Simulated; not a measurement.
Reactions of CH$_{7}$AlClNSi (`[AlH2][NH][SiH2]CCl`).

Calculated with an electronic-structure code (gas phase, PBE0-D4/def2-TZVP geometries, no zero-point term in ΔE). CCSD(T)/CBS adds triple-zeta CCSD(T) − MP2 to the extrapolated MP2 energy (def2 sets, frozen cores). This one scheme is used for every species. Functionals use def2-TZVPP. Triplets are unrestricted, without spin–orbit coupling. Each species was taken in one conformer, which may not be the lowest. Close contacts that the SMILES don't draw, and that count in the energies: Cl···Al 2.61 Å in `[AlH2][NH][SiH2]CCl`.

```csv
reaction,PBE-D4 (kJ/mol),MP2/CBS(def2) (kJ/mol),CCSD(T)/CBS(def2) (kJ/mol)
`[AlH2][NH][SiH2]CCl` + `O=CO` → `O=CO[SiH2][NH][AlH2]` + `CCl`,-79,-97,-97
`[AlH2][NH][SiH2]CCl` + NH₃ → `N[SiH2]CCl` + `[NH2][AlH2]`,23,22,22
`[AlH2][NH][SiH2]CCl` + `CC(N)=O` → `NC(=O)[SiH2]CCl` + `C[NH][AlH2]`,139,160,154
`[AlH2][NH][SiH2]CCl` + H₂ → `C[SiH2][NH][AlH2]` + HCl,-72,-76,-80
`[AlH2][NH][SiH2]CCl` + H–F → `F[SiH2][NH][AlH2]` + `CCl`,-130,-141,-142
`[AlH2][NH][SiH2]CCl` → `[NH2][Al]([Cl])[CH2][SiH3]`,-183,-194,-189
`[AlH2][NH][SiH2]CCl` → `[CH2]` (triplet) + `[AlH2][NH][SiH2]Cl`,324,316,308
`[AlH2][NH][SiH2]CCl` + silanol → `[AlH2][NH][SiH2]O[SiH3]` + `CCl`,-100,-117,-117
`[AlH2][NH][SiH2]CCl` + `CC1C[SiH2]1` → `[AlH2][CH]1C[SiH2]1` + `CN[SiH2]CCl`,125,135,132
`[AlH2][NH][SiH2]CCl` + HCl → `[AlH2][NH][SiH2]Cl` + `CCl`,-95,-105,-101
```

Largest T1 diagnostic: 0.016, for `O=CO`.

Wall times of runs on species here (2 to 13 atoms): PBE-D4/def2-TZVPP single point (23 runs), 0.1 to 4.3 s each on 2 to 4 threads, plus one NVIDIA H100 GPU for one of the runs; PBE0-D4/def2-TZVP vibrational analysis (19 runs), 0.15 s to 4.6 min each on 2 to 4 threads. They ran on various AMD EPYC, Arm Neoverse and Intel Xeon processors (where recorded). Some hosts and some GPUs were shared, and the program was a development build.
